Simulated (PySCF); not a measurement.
# Identify the compound

An unknown has the formula C6H8O3. Its calculated NMR data are:

1H NMR (400 MHz, computed): δ 5.78 (s, 1H), 5.48 (s, 1H), 4.22 (s, 2H), 1.56 (s, 3H), 0.01 (br s, 1H).

13C{1H} NMR (computed): δ 145.9 (C), 141.5 (C), 128.6 (CH), 128.3 (CH), 64.4 (CH2), 18.0 (CH3).

Calculated, not measured (PySCF 2.14): GIAO PBE0/pcSseg-1 shieldings, GFN2-xTB structure. Isolated molecule, rapidly exchanging positions averaged, a single conformation, non-relativistic Hamiltonian.

Scale: 1H, 13C vs TMS (reference shieldings calculated alike).

Question: Which of these isomers gave the spectra?
A. CC1=COC=C(CO)O1
B. C=CO/C=C(\C)OC=O
C. C=CO/C=C\OC(C)=O
D. COCC1=COC(=O)C1
E. C=C[C@@H]1OC[C@@H]1C(=O)O
F. C=C1[C@@H](C(=O)O)[C@H]1OC

Answer: A. 

- Rings plus π bonds: 3 (1 ring in the answer).
- 6 carbon signals for 6 carbons: no two carbons are equivalent.
- Carbon types of the structure: 2 × C, 2 × CH, 1 × CH2, 1 × CH3, leaving 1 H on heteroatoms.
- δC 145.9, 141.5, 128.6, 128.3: alkene carbon bearing oxygen.
- δC 64.4: allylic sp3 CH2 bonded to O; deshielded by the electronegative neighbour.
- δH 5.78, 5.48: hydrogen on an alkene carbon bearing oxygen; olefinic region.
- δH 4.22: hydrogen on an allylic sp3 CH2 bonded to O; its carbon carries O, an electronegative neighbour.
- δH 1.56: hydrogen on an allylic methyl carbon; allylic position.

The others: C=C1[C@@H](C(=O)O)[C@H]1OC would give 5 signals for carbon-bound and other non-exchanging H, not 4; C=C[C@@H]1OC[C@@H]1C(=O)O would give 7 signals for carbon-bound and other non-exchanging H, not 4; COCC1=COC(=O)C1 has carbons computed at 180.1, 147.0, 126.7, 71.9, 61.3, 37.6, with a different DEPT pattern; C=CO/C=C(\C)OC=O would give 6 signals for carbon-bound and other non-exchanging H, not 4; C=CO/C=C\OC(C)=O would give 6 signals for carbon-bound and other non-exchanging H, not 4.

OH/NH shifts are gas-phase values; hydrogen bonding in solution moves them, usually downfield. Shifts are as computed. Against solution values, carbons near 30 ppm lie about +3 ppm off and those near 130 ppm about +5 ppm (rms about the fit 2.1 ppm; single classes can miss by 10 ppm). Of 1328 compounds with measured shifts, 309 miss one by over three times the rms of a fit or turn the order of signals round; such compounds aren't used in these exercises. Signals without a measured value on file couldn't be tested in this way; 1H shifts scatter by 0.2 ppm about their fit, and single ones miss by 0.5 ppm. No couplings were computed; multiplicities are counted from neighbouring protons, with m where these are inequivalent, close in shift, in a saturated or five-membered ring or joined by F or P, and br s for small geminal =CH2 splittings.

Run times: 6 timed runs behind this (PBE0/pcSseg-1 NMR shielding; inputs of 17 atoms) took 22 to 93 s of wall time each (median 54 s), on one thread of various Arm Neoverse and Intel Xeon processors. The hosts were shared with other jobs.
